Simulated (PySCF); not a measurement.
C3, SMILES [C]=C=[C] (connectivity only; charge and spin as stated), neutral, multiplicity 1. Atoms are numbered in the order given.

```xyz
3

C      0.0000     0.0000    -1.2883
C      0.0000     0.0000     0.0000
C      0.0000     0.0000     1.2883
```
Charge 0, spin multiplicity 1.

Geometry optimised at PBE0-D3(BJ)/def2-TZVP. The isomer is the one that the SMILES or the coordinates give; other isomers of the formula were not compared.

Calculation: HF/def2-TZVPD run with PySCF.

Mulliken values depend strongly on the basis, most of all with diffuse functions as here. ESP charges are fitted to the potential on shells at 1.4 to 2.0 van der Waals radii. Atomic charges (e):

```csv
atom,meta-Löwdin,IAO,ESP fit,Mulliken
C1,0.16,___,-0.26,-0.21
C2,-0.32,___,0.53,0.41
C3,0.16,___,-0.26,-0.21
```

Problem. What belongs in the gaps? (Estimate from the structure and the level; the computed values follow.)

Solution. 
- C1, IAO: 0.17
- C2, IAO: -0.34
- C3, IAO: 0.17
